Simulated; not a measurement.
Ds, 110 electrons, occupied as [Rn] 5f14 6d9 7s1 (a chosen configuration; the ground configuration is not known). All-electron calculation, scalar-relativistic Kohn-Sham, B86b exchange with PBE correlation, spin-polarised, spherical densities, point nucleus; open shells are filled with parallel spins first (spin-orbit coupling, left out, can overturn this in heavy ions). Program: a radial shooting solver on a logarithmic mesh with Libxc functionals.

Normalised radial functions P(r) = r R(r), r in bohr:

r	6p up	7s down	6d up
0.001004	0.0055	0.0465	0.0000
0.001371	0.0088	0.0527	0.0001
0.001873	0.0140	0.0581	0.0001
0.002559	0.0222	0.0617	0.0003
0.003496	0.0349	0.0617	0.0006
0.004776	0.0540	0.0560	0.0013
0.006524	0.0815	0.0417	0.0028
0.008985	0.1197	0.0162	0.0061
0.01227	0.1644	-0.0190	0.0129
0.01677	0.2067	-0.0579	0.0262
0.02291	0.2244	-0.0854	0.0502
0.0313	0.1825	-0.0783	0.0890
0.04276	0.0507	-0.0199	0.1402
0.05841	-0.1506	0.0718	0.1841
0.0798	-0.2976	0.1223	0.1753
0.109	-0.2018	0.0467	0.0633
0.1501	0.1700	-0.1186	-0.1385
0.2051	0.4158	-0.1464	-0.2573
0.2802	0.1011	0.0685	-0.1070
0.3828	-0.4891	0.2297	0.2367
0.523	-0.4612	0.0102	0.3736
0.7145	0.3428	-0.3160	0.0517
0.9761	1.0201	-0.2268	-0.4699
1.333	0.9745	0.2458	-0.7771
1.822	0.5248	0.6380	-0.7468
2.509	0.1642	0.6819	-0.5198
3.427	0.0298	0.4720	-0.2821
4.682	0.0027	0.2257	-0.1174
6.397	0.0001	0.0715	-0.0354
8.739	0.0000	0.0134	-0.0069

6p up: eigenvalue -52.837 eV, 4 radial nodes at r = 0.0465, 0.132, 0.295, 0.636 bohr, <r> = 1.23 bohr, 90 % of the charge inside 1.76 bohr. 7s down (empty): eigenvalue -7.551 eV, 6 radial nodes at r = 0.0105, 0.0459, 0.120, 0.259, 0.527, 1.15 bohr, <r> = 2.66 bohr, 90 % of the charge inside 3.94 bohr. 6d up: eigenvalue -6.094 eV, 3 radial nodes at r = 0.121, 0.310, 0.737 bohr, <r> = 1.94 bohr, 90 % of the charge inside 3.02 bohr.

The calculation behind this took 0.47 s (wall time) on one thread (processor not recorded).
